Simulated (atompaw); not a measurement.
**Building the PAW (atompaw) potential for Br (PBE, scalar-relativistic).**

- Element: bromine (Br)
- Generator: atompaw 4.2.0.5
- Type: PAW
- Functional: PBE
- Relativity: scalar-relativistic
- Frozen core: [Ar] 3d10
- Valence charge: 7
- Reference configuration: 4s1.5 4p5.5
- Partial waves: 4s (bound): rc 1.60 bohr; 4s channel at -1.1 Ry: rc 1.60 bohr; 4p (bound): rc 1.25 bohr; 4p channel at 0.4 Ry: rc 1.25 bohr; 4d channel at 0.2 Ry: rc 1.70 bohr
- Local potential: bessel scheme, radius 1.15 bohr
- Core correction: smooth core density matched at 0.90 bohr
- Augmentation charge: sinc compensation charge, radius 1.55 bohr; PAW radius 1.70 bohr; waves and projectors: custom rrkj gramschmidtortho

What the tests gave:

```json
{"Cutoffs needed": "40 Ry and 60 Ry (the cutoffs (Ry, on a coarse ladder) from which the occupation-weighted sum of valence levels, in a spherical-Bessel basis at the reference potential, stays within 10 and 1 mRy of its value at 400 Ry)", "Ghost test": "ghost state, extra bound levels that the all-electron valence spectrum of the same l lacks: p at -35.3 eV; a true bound ghost makes a file unfit for plane-wave use (spherical-Bessel basis up to 400 Ry, 20 bohr box)", "Lowest eigenvalue of the overlap operator": "0.38 (s channel)", "Overlap eigenvalues printed by atompaw (projector basis)": "0.432, 0.965, 3.09, 5.74, 17.1", "Share of each valence orbital outside the PAW sphere": "4s 42 %, 4p 63 %"}
```

Generation and tests took about 4 s on one core of a shared server CPU.
